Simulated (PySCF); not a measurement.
C₄H₉NSi. Atoms are numbered in the order given.

```xyz
15

N      2.0650    -0.5391     0.5249
Si     0.7829     0.0185    -0.5012
C     -0.6472    -1.2273    -0.5010
C     -1.7160    -0.5050     0.2751
C     -1.5372     0.7915     0.5752
C     -0.2771     1.4771     0.1181
H      1.8447    -0.8465     1.4663
H      2.9598    -0.0627     0.5095
H      1.4098     0.2931    -1.8300
H     -0.3657    -2.1897    -0.0401
H     -0.9868    -1.4716    -1.5238
H     -2.6271    -1.0323     0.5802
H     -2.2984     1.3474     1.1349
H     -0.4886     2.2042    -0.6876
H      0.2013     2.0541     0.9283
```

Coordinates come from a PBE0-D3(BJ)/def2-SVP optimisation. The values are those of a single conformer.

Level of theory: PBE/def2-TZVP (PySCF).

ESP charges are fitted to the potential on shells at 1.4 to 2.0 van der Waals radii. Atomic charges (e):

```
atom    IAO  Mulliken  ESP fit  meta-Löwdin  Löwdin
----  -----  --------  -------  -----------  ------
N1    -0.84     -0.59    -1.05        -0.72   -0.25
Si2    1.01      0.36     0.56         0.83     [?]
C3    -0.57     -0.27    -0.11        -0.47     [?]
C4    -0.16     -0.14    -0.20        -0.13   -0.20
C5    -0.16     -0.14    -0.10        -0.13   -0.20
C6    -0.59     -0.26    -0.31        -0.48     [?]
H7     0.26      0.22     0.40         0.23    0.16
H8     0.27      0.22     0.40         0.24    0.15
H9    -0.14     -0.04    -0.12        -0.11   -0.03
H10    0.15      0.11     0.08         0.13     [?]
H11    0.16      0.11     0.05         0.13     [?]
H12    0.14      0.10     0.10         0.11     [?]
H13    0.14      0.10     0.10         0.11     [?]
H14    0.16      0.11     0.10         0.13     [?]
H15    0.15      0.10     0.10         0.12     [?]
```

Task: What belongs in the gaps? (An estimate is asked for; the answer gives what the named calculation found.)

Result: 
- Si2, Löwdin: 0.22
- C3, Löwdin: -0.35
- C6, Löwdin: -0.36
- H10, Löwdin: 0.14
- H11, Löwdin: 0.15
- H12, Löwdin: 0.14
- H13, Löwdin: 0.13
- H14, Löwdin: 0.15
- H15, Löwdin: 0.14

Computed Mayer and Wiberg (Löwdin basis) orders of the bonds:
```json
[
 {"bond": "N1–Si2", "Mayer": "1.19", "Wiberg": "1.52"},
 {"bond": "Si2–C3", "Mayer": "0.99", "Wiberg": "1.04"},
 {"bond": "C3–C4", "Mayer": "1.01", "Wiberg": "1.26"},
 {"bond": "C4–C5", "Mayer": "1.90", "Wiberg": "2.00"},
 {"bond": "Si2–C6", "Mayer": "0.93", "Wiberg": "1.04"},
 {"bond": "C5–C6", "Mayer": "1.01", "Wiberg": "1.26"},
 {"bond": "N1–H7", "Mayer": "0.92", "Wiberg": "0.95"},
 {"bond": "N1–H8", "Mayer": "0.92", "Wiberg": "0.96"},
 {"bond": "Si2–H9", "Mayer": "0.94", "Wiberg": "0.89"},
 {"bond": "C3–H10", "Mayer": "0.93", "Wiberg": "0.84"},
 {"bond": "C3–H11", "Mayer": "0.92", "Wiberg": "0.84"},
 {"bond": "C4–H12", "Mayer": "0.95", "Wiberg": "0.84"},
 {"bond": "C5–H13", "Mayer": "0.94", "Wiberg": "0.84"},
 {"bond": "C6–H14", "Mayer": "0.91", "Wiberg": "0.84"},
 {"bond": "C6–H15", "Mayer": "0.93", "Wiberg": "0.85"}
]
```
